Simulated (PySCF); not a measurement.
## Orbital energies and ionisation energy

C2H8OSi.
Z-matrix (Å and degrees, PBE0-D3(BJ)/def2-SVP geometry), rows numbered from 1:
```
O 
C   1  1.4054
C   2  1.5238  1  112.60
Si  3  1.8948  2  112.31  1   -46.06
H   1  0.9634  2  108.20  3   -60.58
H   2  1.1084  1  111.48  3   125.07
H   2  1.1018  1  105.73  3  -119.55
H   3  1.1032  2  110.38  1  -168.27
H   3  1.1055  2  110.78  1    74.89
H   4  1.4971  3  109.08  2  -166.05
H   4  1.4936  3  111.87  2    75.09
H   4  1.4942  3  110.35  2   -46.83
```

Level: CAM-B3LYP/def2-SVPD (PySCF). Frontier orbitals with their largest atomic shares (Löwdin; up to four atoms above 4 %):

| orbital | ε (eV) | main atoms |
| --- | --- | --- |
| HOMO−3 | -10.84 | Si4 35 %, H12 21 %, H11 13 %, C3 10 % |
| HOMO−2 | -10.70 | Si4 37 %, H10 26 %, H11 19 %, C3 6 % |
| HOMO−1 | -10.29 | C3 28 %, O1 23 %, Si4 16 %, C2 7 % |
| HOMO | -9.57 | ? |
| LUMO | 0.93 | Si4 21 %, O1 15 %, C3 12 %, H5 11 % |
| LUMO+1 | 1.69 | Si4 40 %, H11 12 %, H12 12 %, H10 10 % |
| LUMO+2 | 1.83 | O1 22 %, Si4 22 %, H5 12 %, H8 6 % |

**Question.** What vertical ionisation energy does ΔSCF give, and how far is −ε(HOMO) from it?

**Answer.** ΔSCF: 10.53 eV (1016 kJ/mol; threshold wavelength 118 nm); ⟨S²⟩ of the doublet left behind is 0.756, against 0.75 for a pure doublet. −ε(HOMO) is 9.57 eV, 0.96 eV below it. In exact Kohn–Sham theory the two would be equal; CAM-B3LYP (range-separated hybrid) falls short of its own ΔSCF value by 9 %.

**Question.** On which atoms does the HOMO lie?

**Answer.** O1 (alcohol oxygen) 46 %, C2 (carbinol carbon (C–OH)) 16 %, C3 (sp3 carbon bound to silicon) 13 %, H6 (methylene hydrogen) 10 %. The HOMO−1 lies 0.72 eV lower.

**Question.** What total energies stand behind the ΔSCF value?

**Answer.** E(N) = -445.46496 Eh and E(N − 1) = -445.07810 Eh at the same geometry, 0.38686 Eh apart.

**Question.** Shift the occupied levels rigidly so that −ε(HOMO) equals the ΔSCF value. What binding energies result?

**Answer.** The shift is +0.96 eV: HOMO 10.53, HOMO−1 11.25, HOMO−2 11.66, HOMO−3 11.80 eV. A rigid shift is only a rough guide to the deeper ionisations.

Geometry: PBE0-D3(BJ)/def2-SVP, one conformer, isolated molecule.

These values come from a run that also computed excited states and ΔSCF ions. Hardware: one thread, Arm Neoverse V1 (shared host). Cost: 87 s of wall time.
